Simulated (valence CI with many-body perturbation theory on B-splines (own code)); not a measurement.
**Level structure of Md86+**

Calculated by configuration interaction combined with many-body perturbation theory (CI+MBPT): five valence electrons over a frozen Dirac-Fock core [Ne], a basis of 11 s, 11 p, 10 d, 8 f, 5 g, 2 h functions for each j, with the one-electron correlation potential Σ1, the two-electron term Σ2, the three-electron term Σ3, Breit, model QED; selected CI, second order for the rest, scaled by the run's own slope (own B-spline code, finite nucleus).

No measured spectrum was set against this ion. As an estimate, large intervals hold to a few tenths of a per cent, small ones and those within an open d or f shell to about a per cent. Among the levels kept, up to 3500 cm⁻¹ of a level comes from second order outside the variational space, and about a tenth of that is noise between levels of different J, which matters for small intervals.

Levels 1 to 45 of 175, with energies above the lowest level, (3s^2 3p1/2^2 3p3/2) J=3/2. "Leading %" is the weight of the configuration and term that name the level; weights of strongly mixed levels are sums over their largest components and can fall short. In the jj column 3d3/2^4 stands for four electrons in 3d with j = 3/2. Lifetimes count E1, E2, E3, M1 and M2 decay at the calculated energies, and are blank where another channel may lead or the interval is too uncertain; long ones can be off by a factor of two.

| No. | Configuration | Term | J | E (Ry) | Leading % | Second component | Lifetime | Leading jj |
| --- | --- | --- | --- | --- | --- | --- | --- | --- |
| 1 | 3s2 3p3 | 2P° | 3/2 | 0.00 | 49 | 28 % 3s2 3p3 2D° |  | 3s^2 3p1/2^2 3p3/2 (100 %) |
| 2 | 3s2 3p2 3d | 2D | 3/2 | 25.34 | 43 | 32 % 3s2 3p2 3d 4F | 36.8 ps | 3s^2 3p1/2^2 3d3/2 (100 %) |
| 3 | 3s2 3p2 3d | 2D | 5/2 | 51.89 | 37 | 18 % 3s2 3p2 3d 4D | 640 fs | 3s^2 3p1/2^2 3d5/2 (100 %) |
| 4 | 3s2 3p3 | 4S° | 3/2 | 122.18 | 55 | 44 % 3s2 3p3 2D° | 24.8 ps | 3s^2 3p1/2 3p3/2^2 (100 %) |
| 5 | 3s2 3p3 | 2D° | 5/2 | 123.32 | 100 |  | 37.9 ps | 3s^2 3p1/2 3p3/2^2 (100 %) |
| 6 | 3s2 3p3 | 2P° | 1/2 | 125.07 | 100 |  | 40.6 ps | 3s^2 3p1/2 3p3/2^2 (100 %) |
| 7 | 3s 3p4 | 4P | 5/2 | 143.91 | 63 | 29 % 3s 3p4 2D | 185 fs | 3s 3p1/2^2 3p3/2^2 (92 %) |
| 8 | 3s2 3p2 3d | 4F | 3/2 | 146.15 | 22 | 21 % 3s 3p4 2P | 189 fs | 3s^2 3p1/2 3p3/2 3d3/2 (60 %) |
| 9 | 3s 3p4 | 2S | 1/2 | 147.01 | 36 | 24 % 3s2 3p2 3d 4D | 153 fs | 3s 3p1/2^2 3p3/2^2 (55 %) |
| 10 | 3s2 3p2 3d | 4F | 5/2 | 147.03 | 47 | 42 % 3s2 3p2 3d 2F | 24.7 ps | 3s^2 3p1/2 3p3/2 3d3/2 (98 %) |
| 11 | 3s2 3p2 3d | 4D | 1/2 | 147.62 | 56 | 15 % 3s 3p4 2S | 914 fs | 3s^2 3p1/2 3p3/2 3d3/2 (77 %) |
| 12 | 3s2 3p2 3d | 4D | 3/2 | 147.81 | 24 | 22 % 3s2 3p2 3d 2D | 162 fs | 3s^2 3p1/2 3p3/2 3d3/2 (77 %) |
| 13 | 3s2 3p2 3d | 2G | 7/2 | 148.25 | 58 | 25 % 3s2 3p2 3d 2F | 124 ps | 3s^2 3p1/2 3p3/2 3d3/2 (100 %) |
| 14 | 3s2 3p2 3d | 2D | 5/2 | 151.93 | 37 | 24 % 3s2 3p2 3d 2F | 18.0 fs | 3s^2 3p1/2 3p3/2 3d3/2 (95 %) |
| 15 | 3s2 3p2 3d | 2P | 1/2 | 153.58 | 32 | 25 % 3s2 3p2 3d 4P | 12.0 fs | 3s^2 3p1/2 3p3/2 3d3/2 (78 %) |
| 16 | 3s2 3p2 3d | 2D | 3/2 | 154.09 | 22 | 20 % 3s 3p4 2P | 7.96 fs | 3s^2 3p1/2 3p3/2 3d3/2 (62 %) |
| 17 | 3s 3p3 3d | 4D° | 5/2 | 168.90 | 28 | 16 % 3s 3p3 3d 6D° | 4.10 ps | 3s 3p1/2^2 3p3/2 3d3/2 (97 %) |
| 18 | 3s 3p3 3d | 4D° | 3/2 | 169.07 | 29 | 18 % 3s 3p3 3d 6D° | 860 fs | 3s 3p1/2^2 3p3/2 3d3/2 (96 %) |
| 19 | 3s 3p3 3d | 4P° | 1/2 | 169.44 | 47 | 24 % 3s 3p3 3d 6D° | 3.92 ps | 3s 3p1/2^2 3p3/2 3d3/2 (99 %) |
| 20 | 3s 3p3 3d | 2F° | 7/2 | 170.16 | 28 | 22 % 3s 3p3 3d 4F° | 4.75 ps | 3s 3p1/2^2 3p3/2 3d3/2 (99 %) |
| 21 | 3s 3p3 3d | 2D° | 3/2 | 171.77 | 19 | 11 % 3s 3p3 3d 4D° | 146 fs | 3s 3p1/2^2 3p3/2 3d3/2 (79 %) |
| 22 | 3s2 3p 3d2 | 4G° | 5/2 | 172.02 | 30 | 23 % 3s2 3p 3d2 2F° | 234 fs | 3s^2 3p1/2 3d3/2^2 (61 %) |
| 23 | 3s2 3p2 3d | 4D | 7/2 | 172.07 | 48 | 36 % 3s2 3p2 3d 4F | 35.1 ps | 3s^2 3p1/2 3p3/2 3d5/2 (100 %) |
| 24 | 3s 3p3 3d | 4D° | 1/2 | 173.24 | 36 | 25 % 3s 3p3 3d 2P° | 58.5 fs | 3s 3p1/2^2 3p3/2 3d3/2 (78 %) |
| 25 | 3s2 3p2 3d | 2G | 9/2 | 173.35 | 65 | 34 % 3s2 3p2 3d 4F | 478 ps | 3s^2 3p1/2 3p3/2 3d5/2 (100 %) |
| 26 | 3s2 3p2 3d | 2P | 3/2 | 173.60 | 48 | 22 % 3s2 3p2 3d 4P | 752 fs | 3s^2 3p1/2 3p3/2 3d5/2 (99 %) |
| 27 | 3s2 3p2 3d | 2F | 5/2 | 173.98 | 41 | 24 % 3s2 3p2 3d 2D | 891 fs | 3s^2 3p1/2 3p3/2 3d5/2 (100 %) |
| 28 | 3s2 3p 3d2 | 4G° | 5/2 | 174.98 | 19 | 18 % 3s 3p3 3d 2F° | 16.1 fs | 3s 3p1/2^2 3p3/2 3d3/2 (62 %) |
| 29 | 3s2 3p2 3d | 4P | 5/2 | 175.63 | 41 | 39 % 3s2 3p2 3d 2D | 308 fs | 3s^2 3p1/2 3p3/2 3d5/2 (98 %) |
| 30 | 3s2 3p2 3d | 2F | 7/2 | 176.08 | 69 | 17 % 3s2 3p2 3d 4F | 372 fs | 3s^2 3p1/2 3p3/2 3d5/2 (99 %) |
| 31 | 3s2 3p2 3d | 2D | 3/2 | 177.08 | 59 | 24 % 3s2 3p2 3d 2P | 521 fs | 3s^2 3p1/2 3p3/2 3d5/2 (100 %) |
| 32 | 3s2 3p2 3d | 2P | 1/2 | 177.34 | 54 | 38 % 3s2 3p2 3d 2S | 404 fs | 3s^2 3p1/2 3p3/2 3d5/2 (99 %) |
| 33 | 3s2 3p 3d2 | 2P° | 1/2 | 179.31 | 39 | 28 % 3s2 3p 3d2 4D° | 12.5 fs | 3s^2 3p1/2 3d3/2^2 (78 %) |
| 34 | 3s2 3p 3d2 | 2D° | 3/2 | 179.96 | 33 | 24 % 3s2 3p 3d2 4F° | 8.09 fs | 3s^2 3p1/2 3d3/2^2 (77 %) |
| 35 | 3s 3p3 3d | 4F° | 9/2 | 193.74 | 51 | 24 % 3s 3p3 3d 6D° | 10.4 ps | 3s 3p1/2^2 3p3/2 3d5/2 (99 %) |
| 36 | 3s 3p2 3d2 | 4F | 3/2 | 195.07 | 44 | 22 % 3s 3p2 3d2 6G | 5.59 ps | 3s 3p1/2^2 3d3/2^2 (100 %) |
| 37 | 3s 3p3 3d | 2D° | 5/2 | 195.74 | 29 | 21 % 3s 3p3 3d 4D° | 201 fs | 3s 3p1/2^2 3p3/2 3d5/2 (97 %) |
| 38 | 3s 3p2 3d2 | 4F | 5/2 | 196.23 | 22 | 11 % 3s 3p2 3d2 2F | 4.45 ps | 3s 3p1/2^2 3d3/2^2 (99 %) |
| 39 | 3s 3p3 3d | 4D° | 7/2 | 196.48 | 33 | 18 % 3s 3p3 3d 2F° | 411 fs | 3s 3p1/2^2 3p3/2 3d5/2 (94 %) |
| 40 | 3s 3p3 3d | 2D° | 3/2 | 196.97 | 35 | 16 % 3s 3p3 3d 4D° | 241 fs | 3s 3p1/2^2 3p3/2 3d5/2 (93 %) |
| 41 | 3s 3p3 3d | 2F° | 7/2 | 197.86 | 24 | 16 % 3s 3p3 3d 4D° | 68.8 fs | 3s 3p1/2^2 3p3/2 3d5/2 (77 %) |
| 42 | 3s 3p2 3d2 | 4P | 1/2 | 198.66 | 42 | 17 % 3s 3p2 3d2 2P | 4.85 ps | 3s 3p1/2^2 3d3/2^2 (99 %) |
| 43 | 3s2 3p 3d2 | 4F° | 5/2 | 198.93 | 24 | 15 % 3s2 3p 3d2 4D° | 331 fs | 3s^2 3p1/2 3d3/2 3d5/2 (67 %) |
| 44 | 3s2 3p 3d2 | 4G° | 7/2 | 199.12 | 46 | 14 % 3s2 3p 3d2 2G° | 309 fs | 3s^2 3p1/2 3d3/2 3d5/2 (92 %) |
| 45 | 3s 3p3 3d | 2P° | 1/2 | 199.39 | 42 | 26 % 3s 3p3 3d 4D° | 509 fs | 3s 3p1/2^2 3p3/2 3d5/2 (88 %) |

The ionisation energy to 3s2 3p2 3P_0 of the next ion comes out as 12685 eV (NIST: 12680 ± 240 eV (theoretical)). All 175 levels together are meant to be complete up to 335.99 Ry.

Run time: the run behind this took 2.5 min (wall time) on one thread of Arm Neoverse V1. The host was shared with other jobs, which can slow a run.
